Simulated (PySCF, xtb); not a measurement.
C2H10OSi3, SMILES C([Si@H](C=O)[SiH3])[SiH3].

GFN2-xTB in xtb at its own geometry gives an orbital gap of 2.37 eV and a dipole moment of 2.46 D.

Coordinates come from a B3LYP-D3(BJ)/def2-SVP optimisation. The structure was generated by enumeration; whether it is a known compound was not checked. Other conformers were not sampled.

**Question.** What does PBE/def2-TZVP (PySCF) give? (An estimate is asked for; the answer gives what the named calculation found.)

**Answer.** gap 2.77 eV (levels -5.60 and -2.83 eV), dipole 1.38 D.
